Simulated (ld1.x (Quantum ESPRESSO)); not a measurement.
**Transferability test, TM potential for polonium**

ld1.x (Quantum ESPRESSO) 7.5 input, shortened:

```
&input
   title='Po', zed=84., rel=1, dft='PZ', iswitch=3,
   config='[Xe] 4f14 5d10 6s2 6p2'
 /
 &inputp
   pseudotype=2, tm=.true., lloc=-1, rcloc=1.20,
   nlcc=.false.
 /
3
6S  1  0   2.00   0.00  1.55  1.55  0.0
5P  2  1   6.00   0.00  1.50  1.50  0.0
5D  3  2  10.00   0.00  1.75  1.75  0.0
 &test
   configts(1)='5p6 5d10 6s2 6p2'
 /
```

Occupied shells without a wave of their own: 6p. They enter only through the test configuration that unscreens the potential.

Energies are relative to the spin-unpolarised reference configuration 5p6 5d10 6s2 6p2; without spin polarisation the order of configurations can differ from experiment. Spin-polarised rows fill each open shell by Hund’s rule, majority spin first.

| valence configuration | charge | ΔE all-electron (eV) | error AE − PS (meV) |
| --- | --- | --- | --- |
| 5p6 5d10 6s2 6p4 | 0 | -26.717 | +862 |
| 5p6 5d10 6s2 6p3 | +1 | -17.285 | +528 |
| 5p6 5d10 6s2 6p1 | +3 | 25.874 | -757 |
| 5p6 5d10 6s2 6p4.3 | -0.3 | -28.158 | +928 |
| 5p6 5d10 6s2 6p0 | +4 | 60.890 | -1792 |
| 5p6 5d10 6s2 6p2 (spin-polarised) | +2 | -0.629 | -1.7 |
| 5p6 5d10 6s2 6p4 (spin-polarised) | 0 | -27.160 | +866 |

**Question.** What are ΔE and the potential's error for 5p6 5d10 6s1 6p4?

**Answer.** ΔE = -5.041 eV all-electron; the error (AE − PS) is +1106 meV.

**Question.** What are ΔE and the potential's error for 5p6 5d10 6s1 6p5?

**Answer.** ΔE = -15.156 eV all-electron; the error (AE − PS) is +1394 meV.

Levels in the configuration 5p6 5d10 6s2 6p4 (spin-polarised):

```json
{"level": "5p up", "all-electron (eV)": "-106.247", "pseudo (eV)": "-105.832"}
{"level": "5d up", "all-electron (eV)": "-33.370", "pseudo (eV)": "-32.993"}
{"level": "6s up", "all-electron (eV)": "-17.532", "pseudo (eV)": "-17.280"}
{"level": "6p up", "all-electron (eV)": "-6.186", "pseudo (eV)": "-6.432"}
{"level": "5p down", "all-electron (eV)": "-106.152", "pseudo (eV)": "-105.635"}
{"level": "5d down", "all-electron (eV)": "-33.150", "pseudo (eV)": "-32.727"}
{"level": "6s down", "all-electron (eV)": "-16.702", "pseudo (eV)": "-16.429"}
{"level": "6p down", "all-electron (eV)": "-5.292", "pseudo (eV)": "-5.532"}
```

The 6p level has no wave, so the channel is fitted at the deeper level alone: the likely source of the large errors.

Note: ghost state, extra bound levels that the all-electron valence spectrum of the same l lacks: s at -261.0 eV. A true bound ghost makes a file unfit for plane-wave use. The potential misses its own reference levels by up to 0.6 eV.

Cost: the run behind this took 2.4 s (wall time) on one thread (processor not recorded).
